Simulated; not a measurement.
Results of a calculation; reference values are marked as such.
The neptunium ion Np2+, 91 electrons, occupied as [Rn] 5f5. Code: a radial shooting solver on a logarithmic mesh with Libxc functionals. Model: scalar-relativistic Kohn-Sham, PBE, spin-unpolarised, spherical densities, finite nucleus; Fermi nuclear charge, rms radius 5.7436 fm.

X-ray form factor f0, the Fourier transform of the density (f0(0) = 91):

sin(theta)/lambda (1/angstrom)  f0 (electrons)
0.05                                    89.960
0.1                                     87.092
0.15                                    83.013
0.2                                     78.405
0.25                                    73.792
0.3                                     69.473
0.4                                     62.032
0.5                                     55.940
0.6                                     50.758
0.8                                     42.317
1                                       35.886
1.25                                    29.688
1.5                                     24.737
2                                       17.897

Time and hardware: the calculation behind this took 0.18 s of wall time on one thread (processor not recorded).
